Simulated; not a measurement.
Question: At III, 83 electrons, occupied as [Hg] 6p3. Method: scalar-relativistic Kohn-Sham, SCAN, spin-polarised, spherical densities, finite nucleus; open shells are filled with parallel spins first (spin-orbit coupling, left out, can overturn this in heavy ions); meta-GGA in the generalised Kohn-Sham scheme; Fermi nuclear charge, rms radius 5.5391 fm; computed with a radial shooting solver on a logarithmic mesh with Libxc functionals. Some entries of the table are withheld. Estimate them.

| orbital | occ. | eigenvalue (hartree) | r(max) (bohr) |
|---|---|---|---|
| 1s up | 1 | -3527.463 | 0.009300 |
| 1s down | 1 | -3527.461 | 0.009300 |
| 2s up | 1 | -641.2663 | 0.05428 |
| 2s down | 1 | -641.2650 | 0.05428 |
| 2p up | 3 | -545.5170 | 0.04555 |
| 2p down | 3 | -545.5148 | 0.04555 |
| 3s up | 1 | -157.5197 | 0.1531 |
| 3s down | 1 | -157.5180 | 0.1531 |
| 3p up | 3 | -130.2169 | 0.1540 |
| 3p down | 3 | -130.2149 | 0.1540 |
| 3d up | 5 | -103.5388 | 0.1258 |
| 3d down | 5 | -103.5365 | 0.1258 |
| 4s up | 1 | -37.90527 | 0.3434 |
| 4s down | 1 | -37.90295 | 0.3435 |
| 4p up | 3 | -28.92505 | 0.3633 |
| 4p down | 3 | -28.92301 | 0.3633 |
| 4d up | 5 | -18.87421 | 0.3683 |
| 4d down | 5 | -18.87119 | 0.3683 |
| 4f up | 7 | -7.92255 | 0.3280 |
| 4f down | 7 | -7.91797 | 0.3280 |
| 5s up | 1 | -7.66782 | 0.7364 |
| 5s down | 1 | -7.66705 | 0.7365 |
| 5p down | 3 | -5.08592 | 0.8210 |
| 5p up | 3 | -5.08284 | 0.8198 |
| 5d up | 5 | (1) | 0.9603 |
| 5d down | 5 | (2) | 0.9605 |
| 6s up | 1 | (3) | 1.709 |
| 6s down | 1 | (4) | 1.682 |
| 6p up | 3 | -0.90370 | 2.060 |

Answer: 
(1) 5d up eigenvalue (hartree): -2.18471
(2) 5d down eigenvalue (hartree): -2.17300
(3) 6s up eigenvalue (hartree): -1.43026
(4) 6s down eigenvalue (hartree): -1.33071

The calculation behind this took 0.59 s on one thread (processor not recorded).
